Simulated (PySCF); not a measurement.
These are calculated values, M06-2X/def2-TZVP in PySCF (grid level 3) at geometries from PBE0-D3(BJ)/def2-SVP. Enthalpies at 298.15 K use unscaled GFN2-xTB harmonic frequencies. These were taken at the GFN2-xTB minima.

Rank by C–H bond dissociation enthalpy (kJ/mol), weakest such bond computed, lowest first.
A. 1,1-dimethylsiletane, `C[Si]1(C)CCC1` (C5H12Si)
B. `C=C(F)C(F)(F)F` (C3H2F4)
C. `C#CCN[SiH3]` (C3H7NSi)
D. dimethylsilanol, `C[SiH](C)O` (C2H8OSi)
E. 2-mercaptopyridine, `S=c1cccc[nH]1` (C5H5NS)

C (327), A (395), D (417), E (463), B (480).

Sites or products: dimethylsilanol: `[CH2][Si@@H](C)O` + H•; 2,3,3,3-tetrafluoropropene: `[CH]=C(F)C(F)(F)F` + H•; 1,1-dimethylsiletane: `C[Si]1(C)C[CH]C1` + H•; 2-mercaptopyridine: `S=c1c[c]cc[nH]1` + H•; `C#CCN[SiH3]` (C3H7NSi): `C#C[CH]N[SiH3]` + H•.

Others at the same level:
```
              molecule  C–H bond dissociation enthalpy (kJ/mol), weakest such bond computed
C[Si](C)(C)C (C4H12Si)                                                                  418
```

Time and hardware: 6 timed runs behind this (inputs of 9 to 18 atoms) needed 3.7 to 18 min of wall time each (median 6.3 min), on one thread of various Arm Neoverse processors. The hosts were shared with other jobs.
